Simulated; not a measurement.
Computed with an electronic-structure code on PBE0-D4/def2-TZVP structures; ΔE is electronic, products minus reactants. CBS: MP2 limit from def2 TZ/QZ plus the TZ coupled-cluster correction, frozen cores. This one scheme is used for every species. Functionals use def2-TZVPP. B3LYP here is the variant with VWN-RPA as its local correlation; programs differ in this. def2 core potentials past Kr. For Sn outer-core shells are correlated without core-valence functions, which leaves a few kJ/mol of doubt a bond. One conformer a species, not always the lowest.

Consider the formal exchange of groups at the Sn–N bond: `C=[N][SnH2][CH3]` + `[SiH3]Cl` → `[CH3][SnH2][SiH2]Cl` + `C=N`.

```
             level  ΔE (kJ/mol)
          B3LYP-D4        -29.9
               PBE        -37.4
    MP2/def2-TZVPP        -22.4
SCS-MP2/def2-TZVPP        -19.0
   CCSD/def2-TZVPP        -27.2
CCSD(T)/def2-TZVPP        -26.4
    MP2/def2-QZVPP        -23.3
     MP2/CBS(def2)        -24.9
```

Task: What does CCSD(T)/CBS give? (An estimate is asked.)

Result: The calculation gave: -28.9 kJ/mol. The listed levels differ from it by -1.0, -8.5, 6.5, 9.9, 1.7, 2.5, 5.6, 4.0 kJ/mol.

Largest T1 diagnostic among the species: 0.013.

In def2-TZVPP, CCSD(T) changes the Hartree–Fock value by −7.0 kJ/mol (the triples alone add +0.8 kJ/mol) and MP2 changes it by −3.0 kJ/mol.

CCSD(T)/CBS has its own doubt, a few kJ/mol and more with outer-core shells, so smaller differences from it don't rank the levels.

Wall times of runs on species here (5 to 11 atoms): PBE0-D4/def2-TZVPP single point (4 runs), 0.8 to 3.8 s each on 2 to 4 threads; PBE0-D4/def2-TZVP vibrational analysis (2 runs), 11 to 13 s each on 2 threads; MP2/def2-QZVPP single point (2 runs), 18 to 23 s each on 4 threads; CCSD(T)/def2-TZVPP single point (4 runs), 2.5 s to 3.6 min each on 2 to 4 threads. They ran on Arm Neoverse V1 or Arm Neoverse V2 (where recorded). Some hosts were shared, and the program was a development build.
